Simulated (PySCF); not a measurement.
J couplings in C6H4FNO2

Cartesian coordinates in Å; atom numbers follow the order of the lines, from 1:
```xyz
14

O     2.7613    1.3113   -0.3349
N     2.3081    0.2011   -0.1632
O     2.9677   -0.8104   -0.0690
C     0.8731    0.0746   -0.0629
C     0.3117   -1.1824    0.1320
C    -1.0600   -1.3030    0.2280
C    -1.8386   -0.1594    0.1274
F    -3.1701   -0.2744    0.2204
C    -1.2884    1.0990   -0.0671
C     0.0834    1.2146   -0.1634
H     0.9578   -2.0438    0.2055
H    -1.5328   -2.2599    0.3789
H    -1.9321    1.9605   -0.1388
H     0.5581    2.1718   -0.3151
```

Couplings: B3LYP/pcJ-1 (spin–dipole term only in couplings to heteroatoms) in PySCF 2.14.0 with density-fitted response routines, geometry GFN2-xTB; gas phase, one conformer, non-relativistic. Couplings are averaged over pairs made equivalent by symmetry, fast rotation or ring inversion, so a value needn't be that of the named pair in this geometry, while other rotamers aren't included; one pair stands for each set, and the list holds those of at least 1.5 Hz over up to four bonds, among pairs with at least one F or H atom (others weren't computed). One-bond C–F couplings come out tens of Hz too large with common functionals.

Isotopes: $^{13}$C, $^{19}$F, $^{1}$H, $^{15}$N.

```tsv
pair	bonds	J (Hz)
C5, H11	1	176.6
C6, H12	1	173.6
C7, F8	1	-327.5
C4, H11	2	-3.6
C6, F8	2	?
C7, H12	2	-4.5
N2, H11	3	?
C4, H12	3	9.1
C5, F8	3	7.8
C5, H14	3	5.6
C6, H13	3	4.6
C7, H11	3	?
F8, H12	3	?
H11, H12	3	?
C4, F8	4	5.5
F8, H11	4	4.5
H11, H14	4	?
H12, H13	4	2.5
```

**Question.** Estimate the withheld couplings, with signs.

**Answer.** 
- $^{2}J$(C6,F8) = 19.9 Hz (angle at C7 119°)
- $^{3}J$(N2,H11) = -1.7 Hz (dihedral angle 0°)
- $^{3}J$(C7,H11) = 11.6 Hz (dihedral angle 180°)
- $^{3}J$(F8,H12) = 8.0 Hz (dihedral angle 0°)
- $^{3}J$(H11,H12) = 10.5 Hz (dihedral angle 0°)
- $^{4}J$(H11,H14) = 2.5 Hz

Timing: the B3LYP/pcJ-1 indirect spin-spin coupling run behind this (14 atoms in its input) took 68 s of wall time on one thread (processor not recorded).
